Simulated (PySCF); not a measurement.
C4H5, doublet, at a GFN2-xTB geometry. Base run: M062X/6-31G* in PySCF.

The PySCF input:
```python
from pyscf import gto, scf, dft, solvent

mol = gto.M(
    atom='''
C    -0.00321860   -0.72310986    0.74098122
C    -0.14926074    0.65486258    0.76135888
C     0.14871370   -0.77776372   -0.63542029
C     0.00323715    0.72727827   -0.74525266
H    -0.00656200   -1.47425761    1.51069329
H    -0.30703081    1.39951873    1.51456422
H     0.30636277   -1.54960601   -1.36076760
H     0.88393419    1.26012121   -1.10389175
H    -0.87353323    1.07662001   -1.29060109
''',
    basis='6-31g*',
    spin=1,
    verbose=4,
)

mf = dft.UKS(mol)
mf.xc = 'm062x'
mf.kernel()
```

Variants of this job, named by their change:

```csv
change,ΔE vs base (kJ/mol),dipole (D)
base,0.00,0.08
model = IEF-PCM; solvent = tetrahydrofuran; vdw_scale = 1.4,-2.26,0.11
model = IEF-PCM; solvent = 2-propanol,-5.34,0.13
model = IEF-PCM; solvent = tetrahydrofuran; lebedev_order = 11,-4.32,0.12
model = SS(V)PE; solvent = tetrahydrofuran,-4.58,0.13
model = IEF-PCM; solvent = chloroform,-3.99,0.12
model = IEF-PCM; solvent = tetrahydrofuran; vdw_scale = 1.0,-9.55,0.16
model = COSMO; solvent = tetrahydrofuran,-4.67,0.12
model = IEF-PCM; solvent = n-hexane,-1.98,0.10
model = IEF-PCM; solvent = tetrahydrofuran; vdw_scale = 1.1,-6.63,0.14
model = C-PCM; solvent = tetrahydrofuran,-5.01,0.13
model = IEF-PCM; solvent = tetrahydrofuran; r_probe = 0.5,-1.38,0.10
```

The base is the gas phase, so ΔE is the electrostatic part of solvation at a fixed geometry, without cavity and dispersion terms.

Open shells are given as the SCF converged; they aren't shown to be the lowest states, and a large step between rows can be another state.
